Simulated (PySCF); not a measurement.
C$_{2}$H$_{6}$N (SMILES C[CH]N), doublet, geometry from GFN2-xTB.

PySCF was given this input:
```python
from pyscf import gto, scf, dft

mol = gto.M(
    atom='''
C     1.23129600   -0.25669769   -0.09655273
C    -0.05799116    0.17393746    0.49940779
N    -1.20100732    0.14966202   -0.31016964
H     1.64723200    0.48863493   -0.78864494
H     1.96813276   -0.42204686    0.68733552
H     1.10338449   -1.18365188   -0.65721155
H    -0.05524989    0.94758192    1.24931036
H    -2.06668125    0.26362547    0.19896649
H    -1.22959588   -0.64521633   -0.93569883
''',
    basis='def2-sv(p)',
    spin=1,
    verbose=4,
)

mf = dft.UKS(mol)
mf.xc = 'pbe0'
mf.kernel()
```

What does this run give for the <S^2>, number of basis functions, nuclear repulsion energy, Mulliken (on the basis functions themselves) charges in atom order, total energy?


- <S^2>: 0.754
- number of basis functions: 54
- nuclear repulsion energy: 76.5136 Eh
- Mulliken (on the basis functions themselves) charges in atom order: C1 -0.33, C2 -0.16, N3 -0.46, H4 0.13, H5 0.13, H6 0.11, H7 0.10, H8 0.24, H9 0.23
- total energy: -134.2372 Eh

These values belong to the state on which the SCF converged, which isn't shown to be the lowest.
